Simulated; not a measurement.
The input (input.yaml):

```yaml
crystal:
  periodic: [false, false, false]
  atoms:
    - { symbol: Si, position_ang: [-0.4342, -0.2635, 0.0111] }
    - { symbol: F, position_ang: [1.1392, -1.4844, 0.2424] }
    - { symbol: H, position_ang: [-0.3811, -0.7492, -1.3509] }
    - { symbol: H, position_ang: [-0.7917, -0.7842, 1.3058] }
    - { symbol: O, position_ang: [-1.4739, 0.9809, 0.0655] }
    - { symbol: H, position_ang: [1.8953, -0.5564, 0.2194] }
    - { symbol: Cl, position_ang: [1.6066, 1.1623, 0.0683] }
    - { symbol: H, position_ang: [-1.5602, 1.6945, -0.5616] }
basis:
  gaussian: { orbitals: def2-SVP }
hamiltonian:
  xc: r2scan
  dispersion: d4
relax:
  f_tol: 0.15
  max_steps: 25
  restrain:
    - { distance: [0, 6], at: 2.13, k: 30.0 }
    - { distance: [5, 1], at: 0.88, k: 30.0 }
    - { distance: [0, 1], at: 2.98, k: 30.0 }
    - { distance: [5, 6], at: 2.63, k: 30.0 }
```

Launched with:

```bash
$ dft run input.yaml --threads 2 --pin off --max-ram 3072MiB --backend cpu --events-out ev --progress --plain --runs-dir out
```

Hardware: 2 threads of Arm Neoverse V1, with other jobs on the host.

**Question.** Roughly how long does this run take, and how much memory?

**Answer.** 26 s, with a peak of 0.16 GiB, for 8 ionic steps.
